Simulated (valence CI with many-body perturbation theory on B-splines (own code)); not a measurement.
Fl XLIII: magnetic and hyperfine properties of the levels

Method: relativistic CI+MBPT: four valence electrons over a frozen Dirac-Fock core [Xe] 4f14, radial functions for each j: 7 s, 7 p, 8 d, 6 f, 4 g, 1 h, with the one-electron correlation potential Σ1, the two-electron term Σ2, the three-electron term Σ3, Breit, model QED; selected CI, second order for the rest, scaled by the run's own slope (own B-spline code, finite nucleus).

No measured spectrum was set against this ion. As an estimate, large intervals hold to a few tenths of a per cent, small ones and those within an open d or f shell to about a per cent. Excitations out of the core, of the other parity, are not computed and may begin above about 137 eV (a cautious bound); beyond it only levels of the ground parity were kept, without lifetimes. The start configuration was taken from a lighter ion of the sequence.

A/g_I is the dipole constant over the nuclear g factor μ/I (μ in nuclear magnetons, uniformly magnetised nucleus), B/Q the quadrupole constant per barn. Both hold the static response of the core; the bare values leave it out. Large factors of s and p1/2 electrons are usually good to 5 to 10 %; those of open d and f shells near neutrality can be off by tens of per cent, and small factors of p3/2, d and f electrons come from cancelling terms and can be off by a factor of two or in sign, in half-filled shells by more. B is blank for J = 1/2, where it vanishes, and for nearly pure S terms. Energies count from the lowest level. Levels with J = 0 are left out.

Levels are named by their leading jj configuration (3d3/2^4 stands for four electrons in 3d with j = 3/2), which in mixed levels can hold well under half, so a name can repeat and another be missing. Letters in brackets count levels of one name in rising energy.

```csv
Level,E (cm⁻¹),g,A/g_I (MHz),A/g_I bare,B/Q (MHz/b),B/Q bare
(5d3/2^3 5d5/2) J=1,335670,1.497,-11400,-5760,6930,6020
(5d3/2^3 5d5/2) J=4,371250,1.055,22300,25200,-3450,-4900
(5d3/2^3 5d5/2) J=2,379320,1.175,13200,16900,34500,31700
(5d3/2^3 5d5/2) J=3,387130,1.095,19500,22800,26400,23700
(5d3/2^2 5d5/2^2) J=2 [a],694050,1.350,-1700,2440,14900,13700
(5d3/2^2 5d5/2^2) J=4 [a],706550,1.136,16200,19700,-15600,-15400
(5d3/2^2 5d5/2^2) J=3 [a],709430,1.199,10900,14600,5100,4510
(5d3/2^2 5d5/2^2) J=5,721850,1.087,19500,22400,22100,19700
(5d3/2^2 5d5/2^2) J=6,732620,1.068,21200,24100,28600,25400
(5d3/2^2 5d5/2^2) J=1,733730,1.030,25000,28100,5700,4970
(5d3/2^2 5d5/2^2) J=3 [b],740670,1.044,23600,26600,4070,3670
(5d3/2^2 5d5/2^2) J=4 [b],746240,1.036,23300,25900,-2930,-2060
(5d3/2^2 5d5/2^2) J=2 [b],748710,1.068,21100,24000,16200,14800
(5d3/2^2 5d5/2^2) J=2 [c],782170,0.962,29900,32400,-6110,-5970
(5d3/2^2 5d5/2^2) J=4 [c],795170,1.173,13400,17100,43600,39800
(5d3/2^2 5d5/2^2) J=2 [d],829920,1.080,20800,24000,-21400,-19200
(5d3/2 5d5/2^3) J=4 [a],1066900,1.187,11700,15200,-31300,-29100
(5d3/2 5d5/2^3) J=3 [a],1068600,1.241,6610,10100,5820,6000
(5d3/2 5d5/2^3) J=1 [a],1081900,1.076,18000,19800,8960,7580
(5d3/2 5d5/2^3) J=5,1089500,1.138,15800,19100,-19300,-18000
(5d3/2 5d5/2^3) J=6,1092700,1.090,19100,22000,39100,36600
(5d3/2 5d5/2^3) J=2 [a],1108100,1.054,22700,25700,19900,17300
(5d3/2 5d5/2^3) J=3 [b],1114100,1.087,19500,22500,7050,7550
(5d3/2 5d5/2^3) J=1 [b],1150100,1.382,-1750,3670,-19300,-17200
(5d3/2 5d5/2^3) J=3 [c],1152500,1.059,21600,24400,35900,32200
(5d3/2 5d5/2^3) J=4 [b],1155100,1.055,21900,24600,37300,34800
(5d3/2 5d5/2^3) J=2 [b],1161400,1.122,17100,20300,-49000,-44600
(5d5/2^4) J=4,1456000,1.178,11900,15200,-29600,-26300
(5d5/2^4) J=2,1478500,1.155,12800,15500,22000,19600
```

Time and hardware: the calculation behind this needed 85 s (wall time) on one thread of Intel Xeon at 2.3 GHz. The host was shared with other jobs, which can slow a run.
